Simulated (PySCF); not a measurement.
Au(pzH)(SiH3), C3H7AuN2Si (singlet state).
Geometry (PBE0-D3(BJ)/def2-SVP, Å), atoms numbered from 1 in this order:
```
atom  x, y, z in Å
Au1    0.070    0.021   -1.512
N2     0.104    0.022    0.685
C3     1.069    0.305    1.555
C4     0.598    0.164    2.872
C5    -0.721   -0.227    2.733
N6    -0.965   -0.297    1.411
H7     2.053    0.599    1.196
H8     1.145    0.323    3.797
H9    -1.490   -0.457    3.468
H10   -1.825   -0.553    0.941
Si11  -0.001    0.014   -3.837
H12    1.319    0.373   -4.460
H13   -0.998    0.992   -4.394
H14   -0.376   -1.324   -4.411
```

Method: PBE0-D3(BJ)/def2-SVP geometry optimisation, gas phase, def2 core potentials past Kr in PySCF 2.14.0.

Task: Which atoms are bound to Au1, and at what distances?

Result: 2 atoms: N2 2.198 Å, Si11 2.327 Å. The nearest atom not counted as bound is N6, at 3.12 Å.

Task: What is the shape at Au1?

Result: Linear: angle 179.1°.

Task: What are the other bond lengths?

Result: N2–C3 1.329 Å; N2–N6 1.331 Å; C3–C4 1.406 Å; C3–H7 1.088 Å; C4–C5 1.383 Å; C4–H8 1.086 Å; C5–N6 1.346 Å; C5–H9 1.088 Å; N6–H10 1.013 Å; Si11–H12, Si11–H13, Si11–H14 1.503 Å.

Task: Give some angles away from the centre.

Result: Au1–N2–C3 131.7°, Au1–N2–N6 122.2°, C3–N2–N6 106.1°, N2–C3–C4 110.4°, C3–C4–C5 104.7°, C4–C5–N6 106.6°, N2–N6–C5 112.2°.

Task: What are the rotational constants (commonest isotopes, rigid rotor)?

Result: A = 8564, B = 553.0, C = 522.6 MHz: a near-prolate asymmetric top.

Charge 0, singlet. Stationary, but not proved a minimum.

Hardware: AMD EPYC 9R45, one thread, shared host. Cost: 60 s, 0.64 GiB resident at most. This is the geometry optimisation.
